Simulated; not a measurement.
C4H6F2O (`F[C@@H]1CO[C@@H](F)C1`): the same geometry under several functionals.

```yaml
crystal:
  periodic: [false, false, false]
  atoms:
    - {symbol: F, position_ang: [-0.354409, -1.399765, -1.602165]}
    - {symbol: C, position_ang: [0.453319, -0.702988, -0.715080]}
    - {symbol: C, position_ang: [0.130095, -1.114770, 0.705783]}
    - {symbol: O, position_ang: [-0.909435, -0.235402, 1.114962]}
    - {symbol: C, position_ang: [-0.649699, 1.002030, 0.577267]}
    - {symbol: F, position_ang: [0.173222, 1.725371, 1.433773]}
    - {symbol: C, position_ang: [0.089426, 0.776927, -0.738990]}
    - {symbol: H, position_ang: [1.487668, -0.909360, -0.996376]}
    - {symbol: H, position_ang: [-0.237251, -2.138217, 0.767760]}
    - {symbol: H, position_ang: [1.007640, -0.997690, 1.351786]}
    - {symbol: H, position_ang: [-1.586189, 1.556913, 0.510607]}
    - {symbol: H, position_ang: [0.963812, 1.424459, -0.794675]}
    - {symbol: H, position_ang: [-0.547998, 0.977694, -1.599953]}
basis:
  gaussian: {orbitals: def2-TZVPP}
hamiltonian: {xc: {name: B2PLYP}}
```

```sh
$ dft run in.yaml --threads 4 --pin off --events-out ev --progress --plain --max-ram 11315MiB
```

Shortened log:

```
Functional definition: B2PLYP
1867 factors; integrals over basis functions are off by at most 1.0e-3 eV
mean field evaluation 1: about -11706.6379 eV, gradient 4.8e1 eV
mean field evaluation 2: about -11706.8348 eV, gradient 4.8e1 eV
mean field evaluation 4: about -11711.0387 eV, gradient 5.1e0 eV
mean field evaluation 8: about -11711.0884 eV, gradient 5.1e-1 eV
mean field evaluation 16: about -11711.0888 eV, gradient 9.4e-5 eV
mean field -11711.08877678 eV, -430.3745744856 hartree, gradient 4.1e-6 eV, S^2 0.000000; 0 other end points of the search recorded, 0 dependent functions left out
7 core orbitals not correlated: weight in the atoms' cores, before any rotation towards them, 1.000 or more for the frozen orbitals, at most 0.000 for the correlated occupied ones
reference -11711.08893372 eV, -430.3745802529 hartree; 21, 21 occupied and 273, 273 virtual orbitals, 1867 factors
second order -45.28452948 eV of doubles, -0.00000000 eV of singles
Total energy: -11723.31575668 eV, -430.8239077091 hartree
```

Run time 9 s (4 threads of an Intel Xeon Platinum 8259CL on a shared host); peak host memory 1.1 GiB.

With the line `hamiltonian: {xc: {name: CAM-B3LYP}, dispersion: d4}` (abridged; 5.5 s):

```
Functional definition: CAM-B3LYP
mean field evaluation 16: about -11727.3057 eV, gradient 9.4e-5 eV
mean field -11727.30568603 eV, -430.9705349082 hartree, gradient 2.3e-5 eV, S^2 0.000000
Total energy: -11727.52290230 eV, -430.9785174589 hartree
```

Changing it to `hamiltonian: {xc: r2scan, dispersion: d4}` and forces (abridged; 7 s):

```
Functional definition: r2SCAN
mean field evaluation 16: about -11725.6730 eV, gradient 1.8e-2 eV
mean field -11725.67301030 eV, -430.9105351820 hartree, gradient 6.7e-5 eV, S^2 0.000000
Total energy: -11725.73958490 eV, -430.9129817532 hartree
Atom 0 force    -0.246319    -0.188679    -0.232571 eV/Å
Atom 1 force     0.316686     0.086902     0.122968 eV/Å
Atom 2 force     0.237063    -0.266250     0.008926 eV/Å
Atom 3 force    -0.361595    -0.081186     0.228921 eV/Å
Atom 4 force    -0.270650     0.109707    -0.282313 eV/Å
Atom 5 force     0.261429     0.200685     0.262846 eV/Å
Atom 6 force     0.045723     0.133119    -0.133917 eV/Å
Atom 7 force     0.011949    -0.009417    -0.010122 eV/Å
Atom 8 force    -0.001413     0.012530     0.004469 eV/Å
Atom 9 force     0.015411     0.012196     0.011580 eV/Å
Atom 10 force    -0.010750    -0.002154     0.017736 eV/Å
Atom 11 force    -0.006466    -0.003765    -0.002898 eV/Å
Atom 12 force     0.008933    -0.003687     0.004374 eV/Å
Dipole moment:     0.242024     0.002134    -0.200570 e Å
```

The same input with `hamiltonian: {xc: {name: revPBE}, dispersion: d4}` (abridged; 3.3 s):

```
Functional definition: revPBE
mean field evaluation 16: about -11727.5008 eV, gradient 6.6e-4 eV
mean field -11727.50083436 eV, -430.9777064773 hartree, gradient 6.6e-5 eV, S^2 0.000000
Total energy: -11728.43821590 eV, -431.0121546135 hartree
```

The same input with `hamiltonian: {xc: pbe, dispersion: d4}` and forces (abridged; 4.1 s):

```
Functional definition: PBE
mean field evaluation 16: about -11718.5253 eV, gradient 1.7e-2 eV
mean field -11718.52530028 eV, -430.6478616835 hartree, gradient 2.9e-5 eV, S^2 0.000000
Total energy: -11718.78895659 eV, -430.6575508743 hartree
Atom 0 force    -0.410615    -0.375178    -0.475639 eV/Å
Atom 1 force     0.278775     0.143037     0.163714 eV/Å
Atom 2 force     0.232492    -0.201500    -0.020680 eV/Å
Atom 3 force    -0.604850    -0.236066     0.408079 eV/Å
Atom 4 force    -0.224558     0.070117    -0.393196 eV/Å
Atom 5 force     0.476055     0.476500     0.502820 eV/Å
Atom 6 force     0.036565     0.077445    -0.065903 eV/Å
Atom 7 force     0.259566    -0.036394    -0.053598 eV/Å
Atom 8 force    -0.069875    -0.225080     0.022164 eV/Å
Atom 9 force     0.212576     0.000588     0.147228 eV/Å
Atom 10 force    -0.246525     0.121396    -0.018692 eV/Å
Atom 11 force     0.177946     0.136751    -0.031198 eV/Å
Atom 12 force    -0.117552     0.048383    -0.185099 eV/Å
Dipole moment:     0.232774    -0.000769    -0.194686 e Å
```

Changing it to `hamiltonian: {xc: {name: wB97M-V}}` and forces (abridged; 16 s):

```
Functional definition: wB97M-V
mean field evaluation 16: about -11727.6868 eV, gradient 1.7e-2 eV
mean field -11727.68675794 eV, -430.9845390427 hartree, gradient 8.2e-5 eV, S^2 0.000000
Total energy: -11727.68680160 eV, -430.9845406473 hartree
Atom 0 force    -0.163857    -0.116429    -0.142097 eV/Å
Atom 1 force     0.303985     0.056217     0.061625 eV/Å
Atom 2 force     0.179389    -0.234385     0.084593 eV/Å
Atom 3 force    -0.176052    -0.066084     0.139154 eV/Å
Atom 4 force    -0.254233     0.170309    -0.171609 eV/Å
Atom 5 force     0.139422     0.075804     0.126937 eV/Å
Atom 6 force     0.037658     0.132017    -0.147734 eV/Å
Atom 7 force    -0.093781     0.015599     0.029316 eV/Å
Atom 8 force     0.031402     0.085337    -0.013817 eV/Å
Atom 9 force    -0.075294    -0.000113    -0.052636 eV/Å
Atom 10 force     0.093617    -0.050785     0.005702 eV/Å
Atom 11 force    -0.062143    -0.045869     0.017356 eV/Å
Atom 12 force     0.039888    -0.021616     0.063209 eV/Å
Dipole moment:     0.251939     0.004720    -0.206760 e Å
```
